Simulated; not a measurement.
Starting geometry of a relaxation: CuF2 (intended: SMILES [F][Cu][F]), bond Cu1-F2 stretched by 1.4 A.

```xyz
3

Cu     0.0553    -0.3480     0.3040
F     -0.3087     1.9701    -1.7214
F      0.2535    -1.6221     1.4173
```
Charge 0, spin multiplicity 2.

Calculation: PBE/def2-TZVP, unrestricted.

After 8 energy evaluations the energy has fallen by 2.73 eV and the intended bonds are there. Against the start: Newly counted as bonds: Cu1–F2 (3.10 → 1.74 Å). The end point (D∞h): minimum.

Final geometry:
```xyz
3

Cu     0.0006     0.0000    -0.0001
F     -0.1993     1.3000    -1.1361
F      0.1988    -1.3000     1.1361
```

At the end point <S²> = 0.75. This linear structure has bending modes that are not degenerate, as happens for one component of a Π or Δ state; one real determinant describes such a state only in part. The accepted ground state of CuF2 is ²Σg⁺, whose bending modes are degenerate, so the state reached here appears to be a different one. The multiplicity was held at 2, and other doublet states were not compared. Bonds are judged by distance (1.2 times the sum of covalent radii, 1.32 for bridging hydrogen, 1.5 where pieces are held stiffly; atoms across a flat four-ring of two O, N, S or halogen bridges, and doubly bridged s-block atoms, are not joined).
